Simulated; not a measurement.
Correlation energies from several functionals, in hartree. Species: Gd3+ [Xe] 4f7; Tl+ [Hg]; Cl2+ [Ne] 3s2 3p3; Cu [Ar] 3d10 4s1; Si3+ [Ne] 3s1. Method: non-relativistic Kohn-Sham, exchange-only PBE, spin-polarised, spherical densities, point nucleus; computed with a radial shooting solver on a logarithmic mesh with Libxc functionals. Every spin shell is full or empty, so the densities are truly spherical. Functionals are evaluated on that one density, not self-consistently.

| functional | Gd3+ | Tl+ | Cl2+ | Cu | Si3+ |
|---|---|---|---|---|---|
| PW92 | -6.1704 | -8.3920 | -1.1947 | -2.5410 | -0.90798 |
| VWN5 | -6.1969 | -8.4261 | -1.2009 | -2.5531 | -0.91266 |
| PZ | -6.1632 | -8.3992 | -1.1886 | -2.5361 | -0.90495 |
| Wigner | -3.2262 | -4.3367 | -0.70522 | -1.5123 | -0.54696 |
| PBE | -3.5175 | -4.9413 | -0.55292 | -1.3385 | -0.39990 |
| PBEsol | -3.9602 | -5.5296 | -0.65007 | -1.5361 | -0.47387 |
| LYP | -3.2243 | -4.3713 | -0.60570 | -1.3675 | -0.45508 |
| P86 | -3.9702 | -5.5517 | -0.63036 | -1.5222 | -0.45247 |
| PW91 | -3.7934 | -5.3004 | -0.61141 | -1.4535 | -0.44506 |
| AM05 | -5.7834 | -7.9097 | -1.0830 | -2.3377 | -0.81933 |
| OP (B88) | -3.1508 | -4.2853 | -0.57919 | -1.3162 | -0.44253 |
| SCAN | -3.5438 | -4.9774 | -0.55251 | -1.3628 | -0.39827 |
| B95 | -4.3596 | -6.1343 | -0.65419 | -1.5963 | -0.48020 |
| Tao-Mo | -3.4229 | -4.8321 | -0.50693 | -1.2749 | -0.36219 |

Cost: 5 timed runs behind this needed 0.16 to 0.42 s of wall time each (median 0.28 s), on one thread (processor not recorded).
